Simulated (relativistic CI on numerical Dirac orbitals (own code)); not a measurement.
Cn40+: q coefficients and field-shift factors

Computed by Dirac-Coulomb-Breit CI, separate exchange-only KLI orbitals for each configuration, derivatives by finite differences, unscaled Slater integrals, QED left out (own radial code, finite nucleus).

Configurations in the expansion (outside the closed core [Kr] 4d10 4f14 5s2): 5p⁶5d⁴, 5p⁶5d³5f, 5p⁵5d⁵, 5p⁶5d²5f², 5p⁶5d²6s². Levels of other configurations are missing.

With x = (α/α₀)² − 1 an excitation energy changes as ω = ω₀ + qx; K = 2q/ω₀ is the relative enhancement. Terms are leading LS components, so labels can repeat. The field-shift factor is F = δν/δ⟨r²⟩ for the transition from the lowest level.

Lowest level 5p⁶5d⁴ ³P0.

```csv
Level,ω₀ (cm⁻¹),q (cm⁻¹),K,F (GHz/fm²)
5p⁶5d⁴ ⁵D1,295404,327600,2.22,125
5p⁶5d⁴ ³F4,333543,326600,1.96,129
5p⁶5d⁴ ⁵D2,340762,331400,1.94,131
5p⁶5d⁴ ³F3,349510,329800,1.89,131
5p⁶5d⁴ ⁵D2,614694,651100,2.12,252
5p⁶5d⁴ ⁵D0,615122,654700,2.13,253
5p⁶5d⁴ ³H4,627820,655300,2.09,254
5p⁶5d⁴ ⁵D3,630858,655800,2.08,255
5p⁶5d⁴ ³H5,645129,653200,2.03,255
5p⁶5d⁴ ³D1,655174,656900,2.01,258
5p⁶5d⁴ ¹I6,656760,653100,1.99,256
5p⁶5d⁴ ³F3,663610,652200,1.97,257
5p⁶5d⁴ ³G4,669503,654800,1.96,258
5p⁶5d⁴ ³F2,671300,655200,1.95,259
5p⁶5d⁴ ³F2,703054,654900,1.86,263
5p⁶5d⁴ ³F4,719439,656500,1.82,264
5p⁶5d⁴ ¹D2,753395,660300,1.75,269
5p⁶5d⁴ ¹S0,798255,665600,1.67,276
5p⁶5d⁴ ⁵D4,947410,981600,2.07,382
5p⁶5d⁴ ³F3,948991,980400,2.07,382
5p⁶5d⁴ ³D1,961588,980100,2.04,383
5p⁶5d⁴ ³G5,971808,982800,2.02,385
5p⁶5d⁴ ³H6,975878,981800,2.01,385
```

At this charge energies of transitions that change n are usually good to better than 1 %, and those within a shell (Δn = 0) to a few per cent. Terms inside the open d or f shell come out 10 to 20 % too wide with unscaled integrals.
